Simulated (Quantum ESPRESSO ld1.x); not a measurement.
Values are calculated unless marked as measured or tabulated.
All-electron atom: Cf83+ in [Ne] 3s2 3p3. Code: ld1.x of Quantum ESPRESSO 7.5. Model: Dirac Kohn-Sham, PBE, spin-unpolarised, spherical densities, point nucleus; open shells are shared between the two j in proportion to 2j + 1.

Radial electron density D(r) = 4 pi r^2 rho(r):

r (bohr),D(r) (e/bohr)
0.0008753,28.14
0.0009712,31.92
0.001086,36.48
0.001205,41.20
0.001337,46.40
0.001496,52.57
0.00166,58.83
0.001857,66.15
0.00206,73.46
0.002286,81.21
0.002557,89.98
0.002837,98.42
0.003148,107.0
0.003521,116.2
0.003907,124.6
0.00437,133.0
0.004849,140.0
0.005381,146.0
0.006018,151.0
0.006678,154.1
0.007469,155.4
0.008288,154.7
0.009196,152.3
0.01029,148.0
0.01141,143.0
0.01266,137.6
0.01417,132.3
0.01572,128.8
0.01758,127.6
0.01951,129.3
0.02165,134.1
0.02421,142.2
0.02686,151.2
0.02981,160.0
0.03334,166.9
0.037,168.6
0.04138,163.7
0.04591,152.3
0.05095,135.2
0.05698,113.1
0.06323,92.39
0.07072,73.76
0.07848,62.11
0.08708,56.26
0.0974,54.65
0.1081,54.51
0.1199,52.71
0.1341,47.01
0.1488,38.35
0.1665,27.25
0.1847,17.50
0.205,9.859
0.2292,4.531
0.2544,1.873
0.2822,0.6532
0.3157,0.1705
0.3503,0.03962
0.3918,0.006391
0.4348,0.0009068

D(r) has 2 maxima, at r = 0.00759, 0.0364 bohr, and minima at 0.0174 bohr, inside which lie 2.17 electrons.

The calculation behind this took 0.88 s (wall time) on one thread (processor not recorded).
